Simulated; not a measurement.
Relaxation of [Cu(OH2)4]2+ (multiplicity 4, an excited spin state: the ground state of d9 Cu(II) is a doublet). Method: PBE0/def2-TZVP, unrestricted as run.

Input:
```yaml
crystal:
  periodic: [false, false, false]
  atoms:
    - { symbol: Cu, position_ang: [-0.0079, 0.0345, -0.0137] }
    - { symbol: O, position_ang: [1.9428, -0.5696, -0.1418] }
    - { symbol: H, position_ang: [2.259, -0.9086, -1.0087] }
    - { symbol: H, position_ang: [2.2993, -1.158, 0.5222] }
    - { symbol: O, position_ang: [0.5925, 1.8909, 0.1668] }
    - { symbol: H, position_ang: [1.0433, 2.344, -0.6251] }
    - { symbol: H, position_ang: [1.0587, 2.1908, 0.9743] }
    - { symbol: O, position_ang: [-1.9352, 0.5895, 0.1264] }
    - { symbol: H, position_ang: [-2.3416, 1.0207, -0.619] }
    - { symbol: H, position_ang: [-2.1958, 1.0258, 0.9388] }
    - { symbol: O, position_ang: [-0.5704, -1.8982, -0.121] }
    - { symbol: H, position_ang: [-1.0865, -2.3089, 0.6855] }
    - { symbol: H, position_ang: [-1.0582, -2.2531, -0.8846] }
basis:
  gaussian: { orbitals: def2-TZVP }
hamiltonian:
  xc: pbe0
total_charge: 2
magnetization:
  spin_polarized: true
  initial_magnetization: 3
relax:
  f_tol: 0.004
  max_steps: 150
  escape_saddle: false
```

Output:

```
[...]
reference -52927.99506209 eV, -1945.0679426482 hartree; 35, 32 occupied and 182, 185 virtual orbitals, 1498 factors
relax step 146: F+E_penalty+E_count = -52927.99499565 eV  Δ(F+E_penalty+E_count) = -1.424e-3 eV  max|allowed force component| = 6.093e-2 eV/Å  Δτ_max = 0.0945 Å  (85 SCF iters, accepted)
these checks for a lower state are left out or cut short: starts, cluster_reference, orbital_swaps, neighbouring_geometries, increment
integrals: 0.10 GiB planned
1498 factors; their error is unknown
mean field: 1.41 GiB planned
mean field -52927.99732663 eV, -1945.0680258686 hartree, gradient 1.7e-5 eV, S^2 3.756646; 0 other end points of the search recorded, 0 dependent functions left out
the calculation of the forces begins
reference -52927.99739305 eV, -1945.0680283094 hartree; 35, 32 occupied and 182, 185 virtual orbitals, 1498 factors
relax step 147: F+E_penalty+E_count = -52927.99732663 eV  Δ(F+E_penalty+E_count) = -2.331e-3 eV  max|allowed force component| = 5.853e-2 eV/Å  Δτ_max = 0.1415 Å  (77 SCF iters, accepted)
these checks for a lower state are left out or cut short: starts, cluster_reference, orbital_swaps, neighbouring_geometries, increment
integrals: 0.10 GiB planned
1498 factors; their error is unknown
mean field: 1.41 GiB planned
mean field -52928.00014155 eV, -1945.0681293150 hartree, gradient 2.6e-5 eV, S^2 3.756639; 0 other end points of the search recorded, 0 dependent functions left out
the calculation of the forces begins
reference -52928.00020790 eV, -1945.0681317531 hartree; 35, 32 occupied and 182, 185 virtual orbitals, 1498 factors
relax step 148: F+E_penalty+E_count = -52928.00014155 eV  Δ(F+E_penalty+E_count) = -2.815e-3 eV  max|allowed force component| = 1.518e-1 eV/Å  Δτ_max = 0.2000 Å  (83 SCF iters, accepted)
these checks for a lower state are left out or cut short: starts, cluster_reference, orbital_swaps, neighbouring_geometries, increment
integrals: 0.10 GiB planned
1498 factors; their error is unknown
mean field: 1.40 GiB planned
mean field evaluation 1440: about -52927.9886 eV, gradient 2.1e-3 eV
mean field -52927.98855212 eV, -1945.0677034111 hartree, gradient 1.3e-5 eV, S^2 3.756686; 0 other end points of the search recorded, 0 dependent functions left out
the calculation of the forces begins
reference -52927.98861867 eV, -1945.0677058568 hartree; 35, 32 occupied and 182, 185 virtual orbitals, 1498 factors
relax step 149: F+E_penalty+E_count = -52927.98855212 eV  Δ(F+E_penalty+E_count) = +1.159e-2 eV  max|allowed force component| = 6.715e-1 eV/Å  Δτ_max = 0.1929 Å  (84 SCF iters, rejected (line search))
these checks for a lower state are left out or cut short: starts, cluster_reference, orbital_swaps, neighbouring_geometries, increment
integrals: 0.10 GiB planned
1498 factors; their error is unknown
mean field: 1.41 GiB planned
mean field -52928.00224835 eV, -1945.0682067384 hartree, gradient 2.5e-5 eV, S^2 3.756646; 0 other end points of the search recorded, 0 dependent functions left out
the calculation of the forces begins
reference -52928.00231473 eV, -1945.0682091777 hartree; 35, 32 occupied and 182, 185 virtual orbitals, 1498 factors
relax step 150: F+E_penalty+E_count = -52928.00224835 eV  Δ(F+E_penalty+E_count) = -2.107e-3 eV  max|allowed force component| = 4.581e-2 eV/Å  Δτ_max = 0.0935 Å  (80 SCF iters, accepted)
Unfinished report: …
this run last wrote the structure of step 150 to last_step.txt
Error: geometry relaxation did not converge after 150 steps: max|allowed force component| = 4.58e-2 eV/Å (threshold 4.0e-3). Raise `relax.max_steps` over both its present limit and 150, loosen `relax.f_tol`, or start from a geometry closer to equilibrium. Where this run's directory can be resumed (`checkpoint.write`), a resume goes on for up to `relax.max_steps` more
```

The run did not converge; its last values are not results. After 150 steps max|allowed force component| = 4.58e-2 eV/Å (threshold 4.0e-3). Cause: in the quartet state the complex breaks apart. In this run two of the four waters leave the copper, sharing one positive charge about equally, and the fragments repel each other and are still drifting apart at the last step. Fractional charges on molecules so far apart come from PBE0's delocalisation (self-interaction) error, so this particular set of fragments need not be the real one. More steps or a looser `relax.f_tol` would not give a bound complex; the ground state needs multiplicity 2.
